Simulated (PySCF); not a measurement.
C4H6F2, SMILES F[C@H]1CC[C@@H]1F.

Coordinates come from a PBE0-D3(BJ)/def2-SVP optimisation. The structure was generated by enumeration; whether it is a known compound was not checked.

Two levels are set side by side: PBE/def2-TZVP (PySCF) and PBE0/def2-TZVP (PySCF). Same geometry, gas phase. Differences are taken from unrounded values.

```csv
quantity,PBE0,PBE,PBE minus PBE0
orbital gap (eV),9.93,7.41,-2.52
highest occupied level (eV),-8.79,-7.19,1.60
lowest empty level (eV),1.14,0.22,-0.92
dipole moment (D),2.24,2.10,-0.14
mean polarisability (bohr³),46.1,47.8,1.7
```

PBE's occupied levels lie high since its potential decays too fast outside the molecule; exact exchange lowers them and widens the gap. PBE's more diffuse valence density responds more strongly to a field. Differences between two approximate levels are no errors against the true value.

Rough cost on one machine, each run with all the roots and properties that it gave: PBE0 against PBE within a factor of 2.
